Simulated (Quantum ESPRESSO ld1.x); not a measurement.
Ionisation ladder of americium, from Am XLV to Am LXVI. Each ion is in the ground configuration listed by NIST, and IE = E(next ion) - E(this ion). Calculated with ld1.x of Quantum ESPRESSO 7.5: scalar-relativistic Kohn-Sham, LDA (Slater exchange, VWN5 correlation), spin-polarised, spherical densities, point nucleus; open shells are filled with parallel spins first.

\begin{tabular}{lrrrrrr}
species & configuration & IE, Delta-SCF (eV) & <r> HOMO (bohr) & IE, NIST (eV) & kind & error (eV) \\ \hline
Am XLV & [Kr] 4d10 4f5 & 2174.6 & 0.292 & 2160 & theory & +14.6 \\
Am XLVI & [Kr] 4d10 4f4 & 2251.4 & 0.289 & 2240 & theory & +11.4 \\
Am XLVII & [Kr] 4d10 4f3 & 2329.0 & 0.287 & 2320 & theory & +9.0 \\
Am XLVIII & [Kr] 4d10 4f2 & 2407.5 & 0.284 & 2410 & theory & -2.5 \\
Am XLIX & [Kr] 4d10 4f1 & 2486.9 & 0.282 & 2480 & theory & +6.9 \\
Am L & [Kr] 4d10 & 2903.1 & 0.304 & 2874 & theory & +29.1 \\
Am LI & [Kr] 4d9 & 2977.2 & 0.302 & 2946 & theory & +31.2 \\
Am LII & [Kr] 4d8 & 3051.8 & 0.300 & 3021 & theory & +30.8 \\
Am LIII & [Kr] 4d7 & 3126.6 & 0.299 & 3101 & theory & +25.6 \\
Am LIV & [Kr] 4d6 & 3201.7 & 0.297 & 3178 & theory & +23.7 \\
Am LV & [Kr] 4d5 & 3295.2 & 0.295 & 3251 & theory & +44.2 \\
Am LVI & [Kr] 4d4 & 3372.6 & 0.294 & 3402 & theory & -29.4 \\
Am LVII & [Kr] 4d3 & 3450.3 & 0.292 & 3479 & theory & -28.7 \\
Am LVIII & [Kr] 4d2 & 3528.3 & 0.291 & 3563 & theory & -34.7 \\
Am LIX & [Kr] 4d1 & 3606.6 & 0.289 & 3641 & theory & -34.4 \\
Am LX & [Kr] & 4055.5 & 0.291 & 3956 & theory & +99.5 \\
Am LXI & [Ar] 3d10 4s2 4p5 & 4132.5 & 0.290 & 4033 & theory & +99.5 \\
Am LXII & [Ar] 3d10 4s2 4p4 & 4208.6 & 0.289 & 4115 & theory & +93.6 \\
Am LXIII & [Ar] 3d10 4s2 4p3 & 4304.3 & 0.287 & 4191 & theory & +113.3 \\
Am LXIV & [Ar] 3d10 4s2 4p2 & 4382.7 & 0.286 & 4642 & theory & -259.3 \\
Am LXV & [Ar] 3d10 4s2 4p1 & 4460.0 & 0.285 & 4733 & theory & -273.0 \\
Am LXVI & [Ar] 3d10 4s2 & 4987.1 & 0.272 & 4960 & theory & +27.1 \\
\end{tabular}

Reference values: NIST Atomic Spectra Database (exp. = measured, semi-emp. = semi-empirical, theory = theoretical value adopted there). The ionisation energy per charge of the ion left behind rises most, in proportion, at Am L ([Kr] 4d10), from 50.754 to 58.062 eV. Open shells are spherical and high-spin; term and fine-structure splittings are not resolved. Spin-orbit splitting is averaged out at the scalar-relativistic level.

Beside tabulated values, note that scalar-relativistic runs lack spin-orbit coupling.

Timing: 23 timed runs behind this needed 0.73 to 1.2 s of wall time each (median 0.89 s), on one thread (processor not recorded).
